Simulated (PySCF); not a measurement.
# Levels of Db⁹⁴⁺ from EOM-EA-GCCSD

Reference: closed-shell Db⁹⁵⁺, [Ne]; one electron is added. Calculated with PySCF 2.14, two-component X2C-1e with screened spin-orbit coupling, an even-tempered Gaussian basis (16 s from 26 bohr⁻², ratio 2.6; 14 p from 33 bohr⁻², ratio 2.6; 6 d from 34 bohr⁻², ratio 2.8; 3 f from 690 bohr⁻², ratio 2.8); frozen 1s2; the 44 highest virtual spinors dropped; of the others 52 kept and the rest restored at second order. No Breit or QED terms. Binding energies in eV.

```json
{"level": "3s1/2", "Koopmans": "17117.8", "second order": "17119.0", "EOM-CCSD": "17119.0"}
{"level": "3p1/2", "Koopmans": "16829.3", "second order": "16830.7", "EOM-CCSD": "16830.7"}
{"level": "3p3/2", "Koopmans": "14674.8", "second order": "14675.8", "EOM-CCSD": "14675.8"}
{"level": "3d3/2", "Koopmans": "14377.4", "second order": "14378.3", "EOM-CCSD": "14378.3"}
{"level": "3d5/2", "Koopmans": "13957.2", "second order": "13957.9", "EOM-CCSD": "13957.9"}
```

Electric-dipole lines between these computed levels:

```csv
lower,upper,ΔE (eV),vacuum wavelength (nm)
3s1/2,3p1/2,288.34,4.300
3s1/2,3p3/2,2443.2,0.5075
3p1/2,3d3/2,2452.4,0.5056
3p3/2,3d3/2,297.51,4.167
3p3/2,3d5/2,717.92,1.727
```

For comparison, the ionisation energy of Db⁹⁴⁺ is 17100 ± 400 eV (theoretical estimate listed by NIST; NIST Atomic Spectra Database, ionization energies).

Only part of the computed levels is shown.
